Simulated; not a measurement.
Results of a calculation; reference values are marked as such.
Er3+, configuration [Xe] 4f11.

Code: a radial shooting solver on a logarithmic mesh with Libxc functionals. Model: scalar-relativistic Kohn-Sham, PBEsol, spin-unpolarised, spherical densities, point nucleus.

Energy parts (hartree):
| part | energy |
|---|---|
| total | -13080.5452 |
| kinetic | 14182.6540 |
| electron-nucleus | -32030.8740 |
| Hartree | 5040.0781 |
| exchange-correlation | -272.4032 |

Orbitals (lengths in bohr, moments of r in powers of bohr; r(90%) holds 90 % of the orbital's charge):
orbital  occ.  eigenvalue (hartree)  r(90%)      <r^4>
1s          2             -2108.940  0.0369  8.646e-07
2s          2             -355.3233   0.134  0.0001344
2p          6             -314.4268   0.125  0.0001022
3s          2             -80.57543   0.330   0.005082
3p          6             -68.13799   0.336   0.005369
3d         10             -52.56853   0.317   0.004212
4s          2             -16.87222   0.729     0.1233
4p          6             -12.77761   0.783     0.1630
4d         10              -7.29462   0.875     0.2525
5s          2              -3.01531    1.77      4.238
5p          6              -2.03671    2.09      8.197
4f         11              -1.30427    1.31      1.572
5d          0              -0.91632    3.14      40.59
6s          0              -0.86257    4.20      134.7

The highest occupied level is 4f at -35.491 eV. The density falls to 0.001 e/bohr^3 at r = 3.13 bohr. Summed over all electrons, <r^2> = 33.22 bohr^2, which gives a Langevin (diamagnetic) susceptibility term of -26.3 x 10^-6 cm^3/mol. For comparison, the ionisation energy in NIST's Atomic Spectra Database is 42.42 eV (semi-empirical). In exact Kohn-Sham theory the highest level is minus the ionisation energy, but local and semilocal functionals leave it too shallow, through self-interaction and a potential that decays too fast; potentials with the right tail come closer.

Beside tabulated values, note that spin-unpolarised runs miss the spin-polarisation part of the exchange energy of open shells.

Timing: the calculation behind this needed 0.21 s (wall time) on one thread (processor not recorded).
